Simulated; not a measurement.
Values are calculated unless marked as measured or tabulated.
Task: All-electron atom: Bh3+ in [Rn] 5f13 6d3 7s1 7p1 (not the ground configuration). Level of theory: scalar-relativistic Kohn-Sham, PBE, spin-polarised, spherical densities, finite nucleus; open shells are filled with parallel spins first (spin-orbit coupling, left out, can overturn this in heavy ions); Fermi nuclear charge, rms radius 5.97 fm (estimated from 0.836 A^(1/3) + 0.57 fm) (a radial shooting solver on a logarithmic mesh with Libxc functionals). Some entries of the table are withheld. Estimate them.

| orbital | occ. | eigenvalue (Ry) | r(max) (bohr) | <1/r> (bohr^-1) |
|---|---|---|---|---|
| 1s up | 1 | -12487.95 | 0.005940 | 166.8 |
| 1s down | 1 | -12487.94 | 0.005940 | 166.8 |
| 2s up | 1 | -2488.696 | 0.03748 | 39.42 |
| 2s down | 1 | -2488.687 | 0.03748 | 39.42 |
| 2p up | 3 | -1929.665 | 0.03389 | 29.47 |
| 2p down | 3 | -1929.655 | 0.03389 | 29.47 |
| 3s up | 1 | -660.3214 | 0.1077 | 14.21 |
| 3s down | 1 | -660.3015 | 0.1077 | 14.21 |
| 3p up | 3 | -510.0388 | 0.1147 | 11.50 |
| 3p down | 3 | -510.0172 | 0.1147 | 11.50 |
| 3d up | 5 | -409.5779 | 0.09467 | 10.43 |
| 3d down | 5 | -409.5573 | 0.09467 | 10.43 |
| 4s up | 1 | -185.5408 | 0.2386 | 6.229 |
| 4s down | 1 | -185.5225 | 0.2386 | 6.229 |
| 4p up | 3 | -136.7957 | 0.2632 | 5.192 |
| 4p down | 3 | -136.7799 | 0.2632 | 5.192 |
| 4d up | 5 | -98.51668 | 0.2657 | 4.662 |
| 4d down | 5 | -98.49846 | 0.2657 | 4.662 |
| 4f up | 7 | -61.62677 | 0.2250 | 4.314 |
| 4f down | 7 | -61.60310 | 0.2251 | 4.314 |
| 5s up | 1 | -47.89328 | 0.4789 | 2.927 |
| 5s down | 1 | -47.83116 | 0.4788 | 2.928 |
| 5p up | 3 | -31.90224 | 0.5428 | 2.436 |
| 5p down | 3 | -31.83201 | 0.5427 | 2.437 |
| 5d up | 5 | -18.28027 | 0.5995 | 2.070 |
| 5d down | 5 | -18.20471 | 0.5994 | 2.071 |
| 6s up | 1 | -10.13353 | 0.9698 | 1.298 |
| 6s down | 1 | -10.01149 | 0.9681 | 1.304 |
| 6p up | 3 | -6.04446 | 1.173 | 1.010 |
| 6p down | 3 | -5.86906 | 1.167 | 1.020 |
| 5f up | 7 | -5.74652 | 0.6821 | 1.600 |
| 5f down | 6 | -5.65179 | 0.6815 | 1.606 |
| 6d up | 3 | -2.80781 | 1.534 | 0.7131 |
| 7s up | 1 | -2.67059 | 2.164 | 0.5444 |
| 6d down | 0 | -2.57134 | 1.516 | 0.7209 |
| 7s down | 0 | -2.42087 | 2.168 | 0.5419 |
| 7p up | 1 | -1.78124 | 2.757 | (1) |

Result: 
(1) 7p up <1/r> (bohr^-1): 0.4225

The run behind this needed 0.41 s on one thread (processor not recorded).
